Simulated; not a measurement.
Reactions of `C[NH][SnH2][SiH3]`.

Gas-phase electronic energies from the program, PBE0-D4/def2-TZVP geometries. CCSD(T)/CBS adds triple-zeta CCSD(T) − MP2 to the extrapolated MP2 energy (def2 sets, frozen cores). This one scheme is used for every species. Functionals use def2-TZVPP. Elements past krypton have def2 core potentials. For Se, Sn outer-core shells are correlated without core-valence functions, which leaves a few kJ/mol of doubt a bond. Scalar relativity is left out up to krypton. Each species was taken in one conformer, which may not be the lowest.

```tsv
reaction	CCSD/CBS(def2) (kJ/mol)	ωB97M-V (kJ/mol)
`C[NH][SnH2][SiH3]` + `CO[Si](O)(O)O` → `CO[Si](O)(O)O[SiH3]` + `C[NH][SnH3]`	-85	-86
`C[NH][SnH2][SiH3]` + H–F → `C[NH][SnH2][F]` + SiH₄	-47	-52
`C[NH][SnH2][SiH3]` + `N[SiH2][SeH]` → `N[SiH2][Se][SiH3]` + `C[NH][SnH3]`	-37	-41
`C[NH][SnH2][SiH3]` + `BCBN` → `BCB(N)[SiH3]` + `C[NH][SnH3]`	48	44
`C[NH][SnH2][SiH3]` + H₂O → silanol + `C[NH][SnH3]`	-55	-60
`C[NH][SnH2][SiH3]` + `O[Si]S` → `[SiH3]O[Si]S` + `C[NH][SnH3]`	-73	-74
`C[NH][SnH2][SiH3]` + `[AlH2][NH][SiH3]` → `[AlH2][NH][SiH2][SiH3]` + `C[NH][SnH3]`	34	31
```

Task: Give the CCSD(T)/CBS values in the same order. (An estimate is asked.)

Result: the program gave: -81, -44, -37, 47, -51, -70, 33 kJ/mol.

Largest T1 diagnostic: 0.015, for `O[Si]S`.

Wall times of runs on species here: PBE0-D4/def2-TZVP vibrational analysis (13 runs), 0.8 s to 3.2 min each. They ran on 2 to 4 threads of various AMD EPYC, Arm Neoverse and Intel Xeon processors (where recorded). Some shared hosts; development build.
